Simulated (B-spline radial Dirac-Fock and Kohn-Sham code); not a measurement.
In the model described below, an N3 (4p3/2) vacancy in atomic radon, configuration [Xe] 4f14 5d10 6s2 6p6, lives for 0.068 fs, which corresponds to a natural width of 9.71 eV. Out of 1000 such holes, about 0.35 decay by emitting a photon, 961 by a Coster-Kronig transition that moves the hole within the N shell, and the rest by ordinary Auger emission. The strongest X-ray line is N3-O1 at 581.6 eV, with 36 % of the radiative rate. The strongest electron group is N3-N5O3 near 107 eV, with 13 % of the non-radiative rate. The Coster-Kronig yields by final subshell (the deeper hole where both stay in the shell) are N4 0.114, N5 0.648, N6 0.084, N7 0.115. The recommended width for the element is 6.60 eV (Campbell and Papp 2001). Independent-particle models tend to overestimate Coster-Kronig rates.

Calculated with a radial B-spline solver, using independent-particle rates on relativistic LDA orbitals of the hole state (multipoles up to L = 3, Coulomb Auger matrix elements, transition energies from Dirac-Fock).
